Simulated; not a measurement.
Values are calculated unless marked as measured or tabulated.
Ag III, configuration [Kr] 4d9. Code: a radial shooting solver on a logarithmic mesh with Libxc functionals. Model: Dirac Kohn-Sham, BLYP, spin-unpolarised, spherical densities, point nucleus; open shells fill j = l - 1/2 first.

Normalised radial functions P(r) = r R(r) (large component), r in bohr:

```
   r/bohr * 3d3/2, o 3d5/2, + 4d3/2 (the largest magnitude, 1.71, reaches the edge; | marks zero, & curves that meet)
 0.002563                             &
 0.003947                             &
  0.00608                             &
 0.009365                             &
  0.01454                             &
   0.0224                             &
   0.0345                             +&
  0.05357                             |+ &
  0.08252                             |  +    &
   0.1271                             |    +         o*
   0.1958                             |      +                &
    0.304                             |     +                    &
   0.4683                           + |                  &
   0.7213                 +           |      &
     1.12              +              |&
    1.725                   +         &
    2.657                         +   &
    4.093                            +&
    6.355                             &
    9.789                             &
```

3d3/2: eigenvalue -384.64 eV, 0 radial nodes, <r> = 0.344 bohr, 90 % of the charge inside 0.545 bohr. 3d5/2: eigenvalue -378.41 eV, 0 radial nodes, <r> = 0.347 bohr, 90 % of the charge inside 0.549 bohr. 4d3/2: eigenvalue -29.144 eV, 1 radial node at r = 0.428 bohr, <r> = 1.30 bohr, 90 % of the charge inside 2.06 bohr.

The calculation behind this needed 0.11 s of wall time on one thread (processor not recorded).
